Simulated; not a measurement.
These are the eigenvalues of the occupied orbitals of an atom or ion with whole-number occupations (eV). All-electron calculation, non-relativistic Kohn-Sham, LDA (Slater exchange, Perdew-Wang correlation), spin-unpolarised, spherical densities, point nucleus. Program: a radial shooting solver on a logarithmic mesh with Libxc functionals.

orbital  eigenvalue
1s        -119788.5
2s        -23450.01
2p        -22837.22
3s        -8086.844
3p        -7792.278
3d        -7246.593
4s        -3811.465
4p        -3673.876
4d        -3426.132

Which element is it, and in what charge state? The configuration may be excited.

Answer. Z = 99, einsteinium, charge +55: Es55+ in [Kr] 4d8. The list shows which subshells hold electrons but not how many an open one holds; the 1s level, -4402.1 hartree, gives Z - s = 93.8 by -(Z - s)^2/2, which with screening narrows Z to a few neighbours, and the depths of the outer levels then fix element, charge and occupations together.

The calculation behind this needed 0.08 s of wall time on one thread (processor not recorded).
